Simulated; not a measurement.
A geometry optimisation was started from the structure below. SnH2(CH3)2, start shape: trigonal monopyramidal, second arrangement of the ligands; pre-relaxed with B3LYP (VWN5)-D3(BJ)/def2-TZVP with def2 ECPs. The geometry shown is the pre-relaxed one.

```xyz
11

Sn    -0.6267     0.0000    -0.5573
C     -0.8740     0.0000     1.5902
H     -1.9319     0.0000     1.8494
H     -0.4048    -0.8870     2.0149
H     -0.4048     0.8870     2.0149
C      1.4816     0.0000    -1.0557
H      2.0731     0.0000    -0.1406
H      1.7298    -0.8865    -1.6374
H      1.7298     0.8865    -1.6374
H     -1.3860     1.3934    -1.2204
H     -1.3860    -1.3934    -1.2204
```
Charge 0, spin multiplicity 1.

Task: Does this structure survive relaxation with frozen-core MP2/def2-TZVP with def2 ECPs, restricted, and what comes out?

Result: After 5 energy evaluations the energy has fallen by 0.025 eV and the intended bonds are there, in a shape that is tetrahedral. The end point (Cs): first-order saddle, 105i cm⁻¹. The lowest imaginary mode moves mainly H8, H9, H7. The symmetry of the start probably held the run here.
Displaced along the imaginary mode, the structure relaxes by a further 0.027 eV and now the bonds are those of the previous point, in a shape that is tetrahedral (now against before: another conformation, C–Sn–C–H torsions 60/180° against 0/60/120/180°). The end point (C2v): minimum.

Final distances Sn1–C2 2.128 Å, Sn1–C6 2.128 Å, Sn1–H10 1.695 Å, Sn1–H11 1.695 Å; angles at Sn1 109, 110, 110, 110, 110, 110°.

Bonds are judged by distance (1.2 times the sum of covalent radii, 1.32 for bridging hydrogen, 1.5 where pieces are held stiffly; atoms across a flat four-ring of two O, N, S or halogen bridges, and doubly bridged s-block atoms, are not joined).
